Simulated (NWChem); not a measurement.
Species: AlNH₃Cl₃; SMILES of its parts N.[Cl][Al]([Cl])[Cl]

```xyz
8

Al     0.0000     0.0000     0.0122
Cl     0.4088    -2.0435     0.4095
Cl    -1.9741     0.6678     0.4096
Cl     1.5653     1.3758     0.4094
N      0.0000     0.0000    -2.0019
H      0.7190     0.6319    -2.3614
H     -0.9067     0.3066    -2.3615
H      0.1879    -0.9386    -2.3613
```
Atoms are numbered in this order, from 1.

Coordinates come from a PBE0/def2-SVP optimisation.

Q: List the 4 lowest vertical singlet excitations from PBE/6-31G* (spherical d), TDA (NWChem).

A: 
```json
[
 {"state": "S1", "energy (eV)": "6.19", "oscillator strength": "0.000", "leading excitation (squared amplitude)": "HOMO → LUMO (1.00)"},
 {"state": "S2", "energy (eV)": "6.58", "oscillator strength": "0.004", "leading excitation (squared amplitude)": "HOMO−1 → LUMO (1.00)"},
 {"state": "S3", "energy (eV)": "6.58", "oscillator strength": "0.004", "leading excitation (squared amplitude)": "HOMO−2 → LUMO (1.00)"},
 {"state": "S4", "energy (eV)": "6.84", "oscillator strength": "0.023", "leading excitation (squared amplitude)": "HOMO−3 → LUMO (0.97)"}
]
```
